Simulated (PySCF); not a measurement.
Excitation energy of Fm⁺ by level of theory

Fm⁺ [Rn] 5f12 7s1 (high-spin determinant) → Fm⁺ [Rn] 5f11 7s2 (high-spin determinant), as a difference of total energies. Calculation: PySCF 2.14, in cc-pVDZ-X2C; the spin-free X2C one-electron Hamiltonian (Gaussian nucleus). Correlated levels: valence: [Xe] 4f14 5d10 frozen. The calculations carry no spin-orbit coupling.

| method | excitation energy (eV) |
| --- | --- |
| UHF | 0.886 |
| MP2 (valence) | 2.949 |
| SCS-MP2 (valence) | 2.651 |
| CCSD (valence) | 2.144 |
| CCSD(T) (valence) | 2.175 |

Task: How much does correlation contribute at CCSD(T) (valence)?

Result: 2.175 − (0.886) = 1.289 eV, measured against UHF.

A first-order spin-orbit estimate (lowest level to lowest level, LS coupling) adds -0.385 eV.

One determinant can mix LS terms or lose the atom's symmetry, so its energy needn't be that of a pure term.
